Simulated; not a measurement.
Results of a calculation; reference values are marked as such.
Species: Bk. Configuration: [Rn] 5f9 7s2 (the NIST ground configuration). Code: a radial shooting solver on a logarithmic mesh with Libxc functionals. Model: Dirac Kohn-Sham, LDA (Slater exchange, Perdew-Wang correlation), spin-unpolarised, spherical densities, point nucleus; open shells fill j = l - 1/2 first.

Normalised radial functions P(r) = r R(r) (large component), r in bohr:

| r | 5f7/2 | 7p1/2 |
|---|---|---|
| 0.0008483 | 0.0000 | 0.0029 |
| 0.001393 | 0.0000 | 0.0045 |
| 0.002306 | 0.0000 | 0.0071 |
| 0.003787 | 0.0000 | 0.0114 |
| 0.006219 | 0.0000 | 0.0184 |
| 0.01021 | 0.0002 | 0.0286 |
| 0.0169 | 0.0010 | 0.0394 |
| 0.02776 | 0.0056 | 0.0382 |
| 0.04558 | 0.0271 | 0.0049 |
| 0.07485 | 0.1051 | -0.0495 |
| 0.1239 | 0.2965 | -0.0279 |
| 0.2035 | 0.4834 | 0.0739 |
| 0.3341 | 0.2326 | -0.0085 |
| 0.5487 | -0.5285 | -0.1062 |
| 0.9083 | -0.9478 | 0.1263 |
| 1.492 | -0.6815 | 0.1281 |
| 2.449 | -0.3039 | -0.2275 |
| 4.022 | -0.0980 | -0.4671 |
| 6.658 | -0.0208 | -0.3512 |
| 10.93 | -0.0021 | -0.1063 |
| 17.95 | -0.0001 | -0.0108 |

5f7/2: eigenvalue -2.768 eV, 1 radial node at r = 0.396 bohr, <r> = 1.30 bohr, 90 % of the charge inside 2.14 bohr. 7p1/2 (empty): eigenvalue -1.421 eV, 5 radial nodes at r = 0.0477, 0.142, 0.327, 0.719, 1.83 bohr, <r> = 5.38 bohr, 90 % of the charge inside 8.14 bohr.

Cost: the calculation behind this took 0.24 s on one thread of Arm Neoverse V2. The host was shared with other jobs, which can slow a run.
